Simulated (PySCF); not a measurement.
**Field gradients at the hydrogen positions**

C3H8O3SSi.
Geometry (PBE0-D3(BJ)/def2-SVP, Å), atoms numbered from 1 in this order:
```xyz
16
C3H8O3SSi angstrom
C     -2.5138    0.9406    0.0810
S     -1.6809   -0.0012    1.3815
O     -2.6752   -1.0030    1.8835
C     -0.5591   -0.9659    0.2763
C      0.6172   -0.1660   -0.1967
O      0.5371    0.9517   -0.6527
O      1.7825   -0.7882   -0.0547
Si     3.1949    0.0706   -0.5552
H     -3.2595    1.5679    0.5878
H     -1.7757    1.5513   -0.4563
H     -3.0199    0.2237   -0.5815
H     -0.2510   -1.8263    0.8836
H     -1.1604   -1.3255   -0.5730
H      3.1108    0.3777   -2.0062
H      4.2811   -0.9037   -0.2791
H      3.3536    1.2955    0.2701
```

Level: PBE0/pcSseg-1 (PySCF, non-relativistic); Q(2H) = 0.00286 b; rigid geometry, the same for H and D, with no vibrational averaging.

Problem. Rank these positions by the coupling χzz of a deuteron there, largest first.
A. H15 (Si–H hydrogen)
B. H10 (methyl hydrogen)
C. H9 (methyl hydrogen)

Solution. C (196 kHz), B (190 kHz), A (95 kHz).

Problem. Tabulate Vzz, the asymmetry η and χzz = 234.96 MHz × Q × Vzz for every hydrogen position.

Solution. 
```
atom  bonded to  bond length (Å)  Vzz (au)     η  χzz (kHz)
  H9         C1            1.098    0.2915  0.05        196
 H10         C1            1.098    0.2823  0.03        190
 H11         C1            1.100    0.2890  0.05        194
 H12         C4            1.097    0.2860  0.03        192
 H13         C4            1.101    0.2849  0.03        191
 H14        Si8            1.486    0.1417  0.06         95
 H15        Si8            1.485    0.1414  0.04         95
 H16        Si8            1.485    0.1416  0.06         95
```

Problem. Average by the element that carries the hydrogen.

Solution. on C: 193 kHz over 5 positions, mean bond length 1.099 Å; on Si: 95 kHz over 3 positions, mean bond length 1.485 Å.

Geometry: PBE0-D3(BJ)/def2-SVP, one conformer, isolated molecule. A larger basis could move these couplings by a tenth or more.

The PBE0/pcSseg-1 NMR shielding run behind this (16 atoms in its input) needed 52 s (wall time) on one thread of Arm Neoverse N1, with a peak memory of 0.96 GiB. The host was shared with other jobs, which can slow a run.
